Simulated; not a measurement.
Complexes of Mn with 5 d electrons: r2SCAN-D4/def2-TZVP single points on relaxed structures, gas phase. Core potentials for I, no spin–orbit coupling. HOMO and LUMO are taken over both spins. Binding counts from free atoms in the multiplicity of their measured ground term, without zero-point energy. Names give formal oxidation states. The structures are stationary points that may keep the symmetry of their start. Remarks come from the PBE and PBE0 runs and from stability tests at other levels; not every state was tested.

```tsv
species	atoms	state	geometry	HOMO (eV)	LUMO (eV)	gap (eV)	binding per atom (eV)	lowest of the spins relaxed	point group (within 0.1 Å)	remarks
Mn(bpy)Cl2 (C10H8Cl2MnN2)	23	sextet	PBE-D4/def2-SVP	-4.81	-3.63	1.18	4.94	–	C2	spin-contaminated (⟨S²⟩ up to 1.49) (doublet), spin-contaminated (⟨S²⟩ up to 4.45) (quartet)
MnI2	3	sextet	B3LYP-D4/def2-TZVP	-6.71	-3.79	2.92	2.22	–	D∞h	spin-contaminated (⟨S²⟩ up to 2.73) (doublet), spin-contaminated (⟨S²⟩ up to 4.77) (quartet)
Mn(NH2)2 (MnN2H4)	7	sextet	r2SCAN-D4/def2-TZVP	-4.83	-1.96	2.87	3.17	sextet, of quartet/sextet	D2d	spin-contaminated (⟨S²⟩ up to 2.38) (doublet), spin-contaminated (⟨S²⟩ up to 4.04) (quartet)
trans-Mn(MeOH)2(malonaldehydate)2 (C8H14MnO6)	29	sextet	r2SCAN-D4/def2-SVP	-3.92	-2.22	1.70	4.39	–	–	spin-contaminated (⟨S²⟩ up to 1.30) (doublet), spin-contaminated (⟨S²⟩ up to 4.18) (quartet)
Mn(tmeda)(tfac)2 (C16H24F6MnN2O4)	53	sextet	PBE-D4/def2-SVP	-4.21	-2.43	1.78	4.43	–	–	spin-contaminated (⟨S²⟩ up to 0.96) (doublet), spin-contaminated (⟨S²⟩ up to 4.43) (quartet)
cis-Mn(CN)2(en)2 (C6H16MnN6)	29	sextet	PBE-D4/def2-SVP	-3.87	-1.26	2.61	4.05	sextet, of doublet/quartet/sextet	C2	doublet lower at PBE
MnCl2	3	sextet	PBE-D4/def2-TZVP	-7.33	-3.68	3.65	2.92	–	D∞h	spin-contaminated (⟨S²⟩ up to 2.69) (doublet), spin-contaminated (⟨S²⟩ up to 4.72) (quartet)
MnBr2	3	sextet	B3LYP-D4/def2-TZVP	-7.13	-3.78	3.36	2.63	–	D∞h	spin-contaminated (⟨S²⟩ up to 2.71) (doublet), spin-contaminated (⟨S²⟩ up to 4.74) (quartet)
Mn(SH)2 (MnH2S2)	5	sextet	PBE-D4/def2-TZVP	-6.24	-3.35	2.89	2.83	–	C2	spin-contaminated (⟨S²⟩ up to 2.70) (doublet), spin-contaminated (⟨S²⟩ up to 4.57) (quartet)
Mn(dadMe)Br2 (C4H8Br2MnN2)	17	sextet	PBE-D4/def2-SVP	-5.43	-4.38	1.05	4.00	–	C2	spin-contaminated (⟨S²⟩ up to 4.61) (quartet)
```

The gap (eV) runs from 1.05 (Mn(dadMe)Br2) to 3.65 (MnCl2).

Run times: 38 of the runs behind this (inputs of 3 to 53 atoms) took 2.7 s to 2.8 min of wall time each (median 9.8 s), on 2 to 4 threads of various AMD EPYC, Arm Neoverse and Intel Xeon processors, plus one NVIDIA H100 GPU for 18 of the runs. Of these: r2SCAN-D4/def2-TZVP single point (18 runs, 3 to 53 atoms), 2.8 to 65 s each on 2 to 4 threads, plus one NVIDIA H100 GPU for 10 of the runs; PBE-D4/def2-SVP relaxation (4 runs, 17 to 53 atoms), 65 s to 2.8 min each on 2 to 4 threads, plus one NVIDIA H100 GPU for 3 of the runs. The times give a sense of scale, and aren't a controlled comparison. The hosts and some GPUs were shared, and the program was a development build.
